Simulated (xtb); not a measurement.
xtb input (GFN2-xTB):

```bash
xtb mol.xyz --gfn 2 --ohess tight --chrg 1 --uhf 1
```
mol.xyz:
```
3

Pb     0.02634691    -0.03740437     1.17214843
I      1.03235037    -1.84974847    -0.59458887
I     -1.05853741     1.83715010    -0.55743456
```

Output:

```
-----------------------------------------------------------
     |                   =====================                   |
     |                           x T B                           |
     |                   =====================                   |
     |                         S. Grimme                         |
     |          Mulliken Center for Theoretical Chemistry        |
     |                    University of Bonn                     |
      -----------------------------------------------------------

   xtb is free software: you can redistribute it and/or modify it under
   the terms of the GNU Lesser General Public License as published by
   the Free Software Foundation, either version 3 of the License, or
   (at your option) any later version.

   xtb is distributed in the hope that it will be useful,
   but WITHOUT ANY WARRANTY; without even the implied warranty of
   MERCHANTABILITY or FITNESS FOR A PARTICULAR PURPOSE.  See the
   GNU Lesser General Public License for more details.

   Cite this work as:
   * C. Bannwarth, E. Caldeweyher, S. Ehlert, A. Hansen, P. Pracht,
     J. Seibert, S. Spicher, S. Grimme, WIREs Comput. Mol. Sci., 2020, 11,
     e01493. DOI: 10.1002/wcms.1493

   for GFN2-xTB:
   * C. Bannwarth, S. Ehlert and S. Grimme., J. Chem. Theory Comput., 2019,
     15, 1652-1671. DOI: 10.1021/acs.jctc.8b01176
   for GFN1-xTB:
   * S. Grimme, C. Bannwarth, P. Shushkov, J. Chem. Theory Comput., 2017,
     13, 1989-2009. DOI: 10.1021/acs.jctc.7b00118
   for GFN0-xTB:
   * P. Pracht, E. Caldeweyher, S. Ehlert, S. Grimme, ChemRxiv, 2019, preprint.
     DOI: 10.26434/chemrxiv.8326202.v1
   for GFN-FF:
   * S. Spicher and S. Grimme, Angew. Chem. Int. Ed., 2020, 59, 15665-15673.
     DOI: 10.1002/anie.202004239

   for ALPB and GBSA implicit solvation:
   * S. Ehlert, M. Stahn, S. Spicher, S. Grimme, J. Chem. Theory Comput.,
     2021, 17, 4250-4261. DOI: 10.1021/acs.jctc.1c00471

   for ddCOSMO and CPCM-X implicit solvation:
   * M. Stahn, S. Ehlert, S. Grimme, J. Phys. Chem. A,
     2023, XX, XXXX-XXXX. DOI: 10.1021/acs.jpca.3c04382

   for DFT-D4:
   * E. Caldeweyher, C. Bannwarth and S. Grimme, J. Chem. Phys., 2017,
     147, 034112. DOI: 10.1063/1.4993215
   * E. Caldeweyher, S. Ehlert, A. Hansen, H. Neugebauer, S. Spicher,
     C. Bannwarth and S. Grimme, J. Chem. Phys., 2019, 150, 154122.
     DOI: 10.1063/1.5090222
   * E. Caldeweyher, J.-M. Mewes, S. Ehlert and S. Grimme, Phys. Chem. Chem. Phys.
     2020, 22, 8499-8512. DOI: 10.1039/D0CP00502A

   for sTDA-xTB:
   * S. Grimme and C. Bannwarth, J. Chem. Phys., 2016, 145, 054103.
     DOI: 10.1063/1.4959605

   in the mass-spec context:
   * V. Asgeirsson, C. Bauer and S. Grimme, Chem. Sci., 2017, 8, 4879.
[...]
molecular quadrupole (traceless):
                xx          xy          yy          xz          yz          zz
 q only:       -3.594      -1.138      -2.234       0.140      -0.126       5.828
  q+dip:       -3.233       2.180      -5.844       0.203      -0.273       9.077
   full:       -2.935       1.964      -5.287       0.184      -0.262       8.222

           -------------------------------------------------
          |                Geometry Summary                 |
           -------------------------------------------------

      molecular mass/u    :      461.0258519
   center of mass at/Å    :        0.0040025      -0.0180574       0.2601358
  moments of inertia/u·Å² :        0.5433756E+03   0.7907598E+03   0.1334135E+04
rotational constants/cm⁻¹ :        0.3102390E-01   0.2131827E-01   0.1263562E-01

 * 2 selected distances

     #   Z          #   Z                                           value/Å
     1  82 Pb       2  53 I                                       2.8068923 (min)
     1  82 Pb       3  53 I                                       2.8069159 (max)

 * 1 distinct bonds (by element types)

   Z      Z             #   av. dist./Å        max./Å        min./Å
  53 I   82 Pb          2     2.8069041     2.8069159     2.8068923

           -------------------------------------------------
          |               Frequency Printout                |
           -------------------------------------------------
 projected vibrational frequencies (cm⁻¹)
eigval :       -0.00    -0.00    -0.00     0.00     0.00     0.00
eigval :       53.67   131.95   172.01
 reduced masses (amu)
   1:133.64   2:167.34   3:143.78   4:181.51   5:155.50   6:150.17   7:138.07   8:153.11
   9:159.95
 IR intensities (km·mol⁻¹)
   1:  0.78   2:  2.78   3:  0.94   4:  4.37   5:  1.75   6:  1.39   7:  1.05   8:  8.06
   9:  0.00
 Raman intensities (Ä⁴*amu⁻¹)
   1:  0.00   2:  0.00   3:  0.00   4:  0.00   5:  0.00   6:  0.00   7:  0.00   8:  0.00
   9:  0.00
 output can be read by thermo (or use thermo option).
 writing <g98.out> molden fake output.
 recommended (thermochemical) frequency scaling factor: 1.0
           -------------------------------------------------
          |             Thermodynamic Functions             |
           -------------------------------------------------

c2v symmetry found (for desy threshold:  0.10E+00) used in thermo

          ...................................................
          :                      SETUP                      :
          :.................................................:
          :  # frequencies                           3      :
          :  # imaginary freq.                       0      :
          :  linear?                             false      :
          :  only rotor calc.                    false      :
          :  symmetry                              c2v      :
          :  rotational number                       2      :
          :  scaling factor                  1.0000000      :
          :  rotor cutoff                   50.0000000 cm⁻¹ :
Note: The following floating-point exceptions are signalling: IEEE_DENORMAL
normal termination of xtb
          :  imag. cutoff                  -20.0000000 cm⁻¹ :
          :.................................................:

    mode    ω/cm⁻¹     T·S(HO)/kcal·mol⁻¹    T·S(FR)/kcal·mol⁻¹   T·S(vib)
   ------------------------------------------------------------------------
       1     53.67    -1.39452 ( 57.04%)    -1.03545 ( 42.96%)    -1.24027
       2    131.95    -0.86983 ( 97.98%)    -0.76904 (  2.02%)    -0.86780
       3    172.01    -0.71955 ( 99.29%)    -0.69050 (  0.71%)    -0.71935
   ------------------------------------------------------------------------

   temp. (K)  partition function   enthalpy   heat capacity  entropy
                                   cal/mol     cal/K/mol   cal/K/mol   J/K/mol
 298.15  VIB   16.5                 1323.057      5.328      9.483
         ROT  0.914E+06              888.752      2.981     30.258
         INT  0.151E+08             2211.809      8.308     39.742
         TR   0.958E+28             1481.254      4.968     44.253
         TOT                        3693.0631    13.2766    83.9951   351.4357

       T/K    H(0)-H(T)+PV         H(T)/Eh          T*S/Eh         G(T)/Eh
   ------------------------------------------------------------------------
    298.15    0.588527E-02    0.670002E-02    0.399088E-01   -0.332088E-01
   ------------------------------------------------------------------------

         :::::::::::::::::::::::::::::::::::::::::::::::::::::
         ::                  THERMODYNAMIC                  ::
         :::::::::::::::::::::::::::::::::::::::::::::::::::::
         :: total free energy          -9.600633291535 Eh   ::
         ::.................................................::
         :: total energy               -9.567424507870 Eh   ::
         :: zero point energy           0.000814748978 Eh   ::
         :: G(RRHO) w/o ZPVE           -0.034023532644 Eh   ::
         :: G(RRHO) contrib.           -0.033208783666 Eh   ::
         :::::::::::::::::::::::::::::::::::::::::::::::::::::

optimized geometry written to: xtbopt.xyz

           -------------------------------------------------
          | TOTAL ENERGY               -9.567424507870 Eh   |
          | TOTAL ENTHALPY             -9.560724488287 Eh   |
          | TOTAL FREE ENERGY          -9.600633291535 Eh   |
          | GRADIENT NORM               0.000006287365 Eh/α |
          | HOMO-LUMO GAP               2.690211517933 eV   |
           -------------------------------------------------

------------------------------------------------------------------------
------------------------------------------------------------------------
 total:
 SCF:
 ANC optimizer:
 analytical hessian:
```
